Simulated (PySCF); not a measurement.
From a computed spectrum to the compound

A species of 9 atoms with charge 1 has these harmonic modes (PBE0, small Gaussian bases with core potentials, PySCF 2.14.0):

| cm⁻¹ | km/mol | symmetry |
| --- | --- | --- |
| 48 | 18.5 | e |
| 48 | 18.5 | e |
| 397 | 1.3 | a1 |
| 552 | 40.8 | e |
| 552 | 40.8 | e |
| 710 | 0.0 | b1 |
| 811 | 0.0 | b1 |
| 818 | 120.3 | a1 |
| 933 | 41.6 | e |
| 933 | 41.6 | e |
| 962 | 0.0 | b1 |
| 966 | 0.0 | b2 |
| 1166 | 0.0 | a2 |
| 1273 | 0.0 | b2 |
| 1276 | 0.0 | a1 |
| 1333 | 1.5 | e |
| 1333 | 1.5 | e |
| 3225 | 0.0 | b1 |
| 3239 | 17.0 | e |
| 3239 | 17.0 | e |
| 3258 | 8.8 | a1 |

Q: Which species is it, and in which structure?

A: [Yb(C4H4)]+ (singlet in the valence; each metal's 4f electrons, 13 of them, lie in its core potential, out of spins and levels):
```xyz
9

Yb    0.0000    0.0000   -0.4833
C     1.0279    0.0000    1.6051
C     0.0000    1.0279    1.6051
C    -1.0279    0.0000    1.6051
C     0.0000   -1.0279    1.6051
H     2.1116    0.0000    1.7436
H     0.0000    2.1116    1.7436
H    -2.1116    0.0000    1.7436
H     0.0000   -2.1116    1.7436
```
Ideal gas at 298.15 K and 1 bar: S = 336.2 J/(mol K), Cp = 84.9 J/(mol K), H − H(0 K) = 17.4 kJ/mol (rigid rotor, harmonic modes, spin degeneracy alone, that of the 4f electrons in the core included; the modes under 60 cm⁻¹ make these uncertain). An lcecp potential fixes the number of 4f electrons, so in runs with it no electron can move into or out of that shell.
 The answer isn't unique; the calculation gave this one.

Timing: the PySCF run behind this (9 atoms in its input) needed 74 s (wall time) on 2 threads of AMD EPYC 7B13 (Zen 3). The host was shared with other jobs, which can slow a run.
